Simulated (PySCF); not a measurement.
Distorted geometries of [Ra(NCS)]+

[Ra(NCS)]+ (singlet). PySCF 2.14.0, RKS PBE0, Ra CRENBL with ECP78, N def2-SVP, C def2-SVP, S def2-SVP; non-relativistic Hamiltonian with scalar-relativistic core potentials where named; density fitting; no spin-orbit coupling. Relaxed geometry:

```xyz
4

Ra    0.0000    0.0000   -0.7130
N     0.0000    0.0000    1.7054
C     0.0000    0.0000    2.9150
S     0.0000    0.0000    4.4891
```

Order these distorted geometries by energy above the relaxed one, lowest first.
A.
```xyz
4

Ra   -0.0675   -0.0183   -0.6638
N     0.0918   -0.0392    1.6522
C    -0.0096    0.0540    2.9424
S    -0.0147    0.0034    4.4657
```
B.
```xyz
4

Ra   -0.0114   -0.0828   -0.8416
N    -0.0918    0.0607    1.8004
C     0.1054    0.0490    2.9330
S    -0.0022   -0.0269    4.5047
```
C.
```xyz
4

Ra    0.0027   -0.0301   -0.7580
N     0.0022   -0.0057    1.6318
C    -0.0215   -0.0327    2.9059
S     0.0166    0.0684    4.6168
```

A (0.41 eV), B (0.54 eV), C (0.61 eV).

Which forces (eV/Å) act in the one that lies 0.41 eV up?


```
Ra  -0.04 -0.01 -1.10
N   -0.68  0.76  6.65
C    0.92 -0.95 -7.68
S   -0.20  0.20  2.13
```
Forces carry noise of the integration grid, about 0.01 to 0.03 eV/Å.

Run times: 4 timed runs behind this (inputs of 4 atoms) took 1.6 to 9.2 s of wall time each, on 2 threads of Arm Neoverse V1. The hosts were shared, so the times are rough.
